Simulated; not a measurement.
All-electron atom: Cu2+ in [Ne] 3s1.5 3p6 3d9.5 (fractional occupations, a model configuration). Method: non-relativistic Kohn-Sham, PW91, spin-polarised, spherical densities, point nucleus; open shells are filled with parallel spins first; computed with a radial shooting solver on a logarithmic mesh with Libxc functionals.

Local quantities along the radius. ELF = 1/(1 + alpha^2) is the electron localisation function; alpha = (tau - tau_W)/tau_unif compares the Pauli kinetic energy density with that of the uniform gas (summed over spins); s = |grad rho|/(2 (3 pi^2)^(1/3) rho^(4/3)) is the reduced gradient; -r V(r) is the screened charge that the Kohn-Sham potential of spin up presents (atomic units); r v_xc is r times the local exchange-correlation potential of spin up (hartree bohr).

r (bohr)	ELF	alpha	s	-r V(r)	r v_xc
0.003179	1.000	0.01711	0.3910	28.69	-0.1130
0.003585	1.000	0.01766	0.3941	28.64	-0.1221
0.004042	1.000	0.01830	0.3975	28.59	-0.1320
0.004557	1.000	0.01905	0.4014	28.53	-0.1431
0.005138	1.000	0.01994	0.4058	28.47	-0.1552
0.005793	1.000	0.02099	0.4108	28.40	-0.1686
0.006531	1.000	0.02224	0.4166	28.31	-0.1832
0.007364	0.999	0.02374	0.4231	28.22	-0.1992
0.008303	0.999	0.02556	0.4306	28.12	-0.2165
0.009437	0.999	0.02795	0.4397	27.99	-0.2365
0.01064	0.999	0.03074	0.4496	27.86	-0.2567
0.012	0.999	0.03421	0.4609	27.71	-0.2783
0.01353	0.999	0.03861	0.4739	27.54	-0.3010
0.01525	0.998	0.04425	0.4888	27.36	-0.3248
0.0172	0.997	0.05161	0.5059	27.15	-0.3494
0.01939	0.996	0.06136	0.5256	26.92	-0.3745
0.02186	0.994	0.07455	0.5482	26.66	-0.3996
0.02465	0.991	0.09274	0.5740	26.38	-0.4242
0.02801	0.986	0.1204	0.6052	26.05	-0.4494
0.03158	0.976	0.1583	0.6379	25.71	-0.4711
0.03561	0.956	0.2139	0.6733	25.33	-0.4904
0.04015	0.919	0.2967	0.7095	24.92	-0.5067
0.04527	0.850	0.4204	0.7426	24.47	-0.5196
0.05104	0.734	0.6015	0.7653	23.99	-0.5294
0.05755	0.580	0.8516	0.7665	23.46	-0.5366
0.06489	0.428	1.155	0.7323	22.90	-0.5421
0.07316	0.326	1.438	0.6538	22.29	-0.5479
0.08315	0.286	1.580	0.5315	21.59	-0.5593
0.09375	0.312	1.484	0.4137	20.90	-0.5857
0.1057	0.398	1.230	0.3296	20.18	-0.6355
0.1192	0.525	0.9508	0.2952	19.43	-0.7003
0.1344	0.653	0.7297	0.3056	18.64	-0.7644
0.1515	0.745	0.5858	0.3477	17.80	-0.8182
0.1708	0.793	0.5103	0.4108	16.93	-0.8566
0.1926	0.803	0.4958	0.4884	16.03	-0.8771
0.2172	0.767	0.5515	0.5746	15.10	-0.8788
0.2468	0.653	0.7288	0.6628	14.09	-0.8613
0.2783	0.467	1.068	0.7104	13.12	-0.8327
0.3138	0.290	1.564	0.6716	12.14	-0.8005
0.3538	0.214	1.915	0.5209	11.14	-0.7788
0.3989	0.245	1.754	0.3372	10.18	-0.8162
0.4497	0.375	1.290	0.2355	9.270	-0.9221
0.5071	0.548	0.9090	0.2331	8.350	-1.014
0.5717	0.674	0.6961	0.2872	7.448	-1.089
0.6446	0.735	0.6001	0.3653	6.583	-1.134
0.7326	0.750	0.5773	0.4607	5.735	-1.146
0.826	0.728	0.6107	0.5596	5.037	-1.128
0.9314	0.674	0.6958	0.6702	4.443	-1.085
1.05	0.585	0.8429	0.7962	3.955	-1.023
1.184	0.466	1.071	0.9419	3.565	-0.9482
1.335	0.336	1.405	1.113	3.258	-0.8655
1.505	0.221	1.878	1.320	3.019	-0.7794
1.697	0.135	2.531	1.580	2.831	-0.6919
1.913	0.078	3.432	1.925	2.680	-0.6037
2.175	0.041	4.827	2.442	2.551	-0.5130
2.452	0.021	6.850	3.144	2.465	-0.4473
2.765	0.010	10.16	4.182	2.444	-0.4364
3.117	0.004	16.02	5.816	2.512	-0.5093
3.514	0.001	27.49	8.661	2.486	-0.4849

On this mesh the ELF has minima near r = 0.083, 0.35 bohr, which separate the shells, and maxima near 0.19 (0.80), 0.73 (0.75).

The run behind this took 0.19 s of wall time on one thread of Arm Neoverse N1. The host was shared, so the time is rough.
